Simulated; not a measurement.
Born–Oppenheimer molecular dynamics of FGaH4 (6 atoms, charge 0, multiplicity 1). It starts from a rough guess of a transition structure, not a stationary point.

All numbers below come from UKS BLYP/def2-SVP.

```yaml
ensemble: NVE (velocity Verlet)
time_step: 0.5 fs
steps_asked: 150
starting_velocities_drawn_for: 1000 K
seed: 993825
```

Frames 1 fs apart, positions in Å.

Velocities at 5.0 fs (Å/ps):

```
Ga 1.58 0.79 2.99
F -4.10 -2.00 -7.54
H -4.56 -19.82 -12.54
H -9.20 0.26 -19.92
H 10.41 -14.44 19.06
H -28.94 16.81 -51.48
```

```xyz
6
Properties=species:S:1:pos:R:3 time_fs=5.0 energy_less_start_eV=0.110 T=788
Ga -0.460 -0.292 -0.409
F 0.386 -0.164 1.471
H -0.006 -1.516 -1.187
H -1.927 0.272 -0.538
H 0.873 0.531 0.616
H 0.845 1.012 -0.116
6
Properties=species:S:1:pos:R:3 time_fs=6.0 energy_less_start_eV=0.008 T=984
Ga -0.458 -0.291 -0.406
F 0.382 -0.167 1.464
H -0.008 -1.539 -1.201
H -1.935 0.273 -0.557
H 0.884 0.518 0.638
H 0.817 1.031 -0.175
6
Properties=species:S:1:pos:R:3 time_fs=7.0 energy_less_start_eV=-0.020 T=1040
Ga -0.457 -0.290 -0.403
F 0.378 -0.169 1.456
H -0.006 -1.564 -1.215
H -1.941 0.276 -0.573
H 0.895 0.509 0.663
H 0.788 1.051 -0.244
6
Properties=species:S:1:pos:R:3 time_fs=8.0 energy_less_start_eV=0.004 T=995
Ga -0.455 -0.289 -0.400
F 0.373 -0.172 1.449
H -0.001 -1.589 -1.226
H -1.944 0.280 -0.586
H 0.904 0.505 0.688
H 0.761 1.067 -0.315
6
Properties=species:S:1:pos:R:3 time_fs=9.0 energy_less_start_eV=0.051 T=904
Ga -0.454 -0.288 -0.397
F 0.369 -0.175 1.442
H 0.005 -1.611 -1.234
H -1.944 0.284 -0.595
H 0.908 0.505 0.713
H 0.734 1.078 -0.386
6
Properties=species:S:1:pos:R:3 time_fs=10.0 energy_less_start_eV=0.099 T=811
Ga -0.453 -0.287 -0.394
F 0.365 -0.178 1.435
H 0.012 -1.629 -1.236
H -1.940 0.287 -0.600
H 0.906 0.505 0.740
H 0.707 1.082 -0.453
6
Properties=species:S:1:pos:R:3 time_fs=11.0 energy_less_start_eV=0.133 T=747
Ga -0.451 -0.286 -0.392
F 0.361 -0.181 1.428
H 0.018 -1.642 -1.231
H -1.933 0.290 -0.600
H 0.897 0.504 0.769
H 0.680 1.078 -0.515
6
Properties=species:S:1:pos:R:3 time_fs=12.0 energy_less_start_eV=0.145 T=723
Ga -0.450 -0.285 -0.390
F 0.358 -0.183 1.421
H 0.023 -1.647 -1.219
H -1.923 0.291 -0.597
H 0.883 0.502 0.801
H 0.654 1.068 -0.571
6
Properties=species:S:1:pos:R:3 time_fs=13.0 energy_less_start_eV=0.143 T=727
Ga -0.449 -0.284 -0.388
F 0.355 -0.185 1.414
H 0.027 -1.647 -1.200
H -1.913 0.290 -0.588
H 0.864 0.498 0.836
H 0.627 1.051 -0.621
6
Properties=species:S:1:pos:R:3 time_fs=14.0 energy_less_start_eV=0.142 T=728
Ga -0.448 -0.283 -0.387
F 0.353 -0.187 1.407
H 0.029 -1.641 -1.173
H -1.903 0.288 -0.575
H 0.843 0.493 0.874
H 0.601 1.029 -0.665
6
Properties=species:S:1:pos:R:3 time_fs=15.0 energy_less_start_eV=0.155 T=703
Ga -0.447 -0.283 -0.386
F 0.351 -0.189 1.402
H 0.031 -1.631 -1.139
H -1.895 0.285 -0.558
H 0.825 0.493 0.913
H 0.575 1.003 -0.702
6
Properties=species:S:1:pos:R:3 time_fs=16.0 energy_less_start_eV=0.170 T=675
Ga -0.446 -0.282 -0.386
F 0.349 -0.191 1.397
H 0.031 -1.620 -1.100
H -1.891 0.281 -0.535
H 0.813 0.500 0.948
H 0.552 0.974 -0.734
```

Of the whole run (75 fs, mean temperature of the second half 1120 K): The conserved energy stayed within 0.57 meV per atom of its start (net change 0.26 meV per atom), so the integration is sound. A run of 0.075 ps of so small a system gives no equilibrium averages. The orbitals stay closed-shell, which can raise the energy where a bond breaks towards radicals; this wasn't checked here.

Run time: 4 min on 1 thread of Intel(R) Xeon(R) Platinum 8375C CPU @ 2.90GHz (Ice Lake), on a shared host, peak memory 0.13 GiB.
